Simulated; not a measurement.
Reactions of CH$_{6}$FNO$_{2}$Si, SMILES `OC(O)(F)N[SiH3]`.

Isolated molecules relaxed with PBE0-D4/def2-TZVP; ΔE leaves out vibrations. CBS: MP2 limit from def2 TZ/QZ plus the TZ coupled-cluster correction, frozen cores. This one scheme is used for every species. For Ge outer-core shells are correlated without core-valence functions, which leaves a few kJ/mol of doubt a bond. Scalar relativity is left out up to krypton. Each species was taken in one conformer, which may not be the lowest.

| reaction | HF/CBS(def2) (kJ/mol) | CCSD(T)/CBS(def2) (kJ/mol) |
| --- | --- | --- |
| `OC(O)(F)N[SiH3]` + `CSS` → `CSS[SiH3]` + `NC(O)(O)F` | -6 | -18 |
| `OC(O)(F)N[SiH3]` + `CF` → `OC(O)(F)CF` + `N[SiH3]` | -6 | -8 |
| `OC(O)(F)N[SiH3]` + `N[SiH2]F` → `F[SiH2]N[SiH3]` + `NC(O)(O)F` | -14 | -11 |
| `OC(O)(F)N[SiH3]` + `N[SiH](N)Cl` → `N[SiH](Cl)N[SiH3]` + `NC(O)(O)F` | -12 | -12 |
| `OC(O)(F)N[SiH3]` + `[OH][GeH2][SiH3]` → `[OH][GeH2][SiH2][SiH3]` + `NC(O)(O)F` | 49 | 32 |
| `OC(O)(F)N[SiH3]` + `O[SiH3]` → `OC(O)(F)O[SiH3]` + `N[SiH3]` | -5 | 7 |
| `OC(O)(F)N[SiH3]` + `OBS` → `[SiH3]OBS` + `NC(O)(O)F` | -55 | -42 |
| `OC(O)(F)N[SiH3]` + `NC(O)=S` → `OC(=S)N[SiH3]` + `NC(O)(O)F` | -7 | -15 |

Largest T1 diagnostic: 0.016, for `NC(O)=S`.

Wall times of runs on species here: PBE0-D4/def2-TZVP vibrational analysis (15 runs), 7.5 s to 3.4 min each. They ran on 2 to 4 threads of various AMD EPYC and Arm Neoverse processors (where recorded), plus one NVIDIA H100 GPU for one of the runs. Some shared hosts and GPUs; development build.
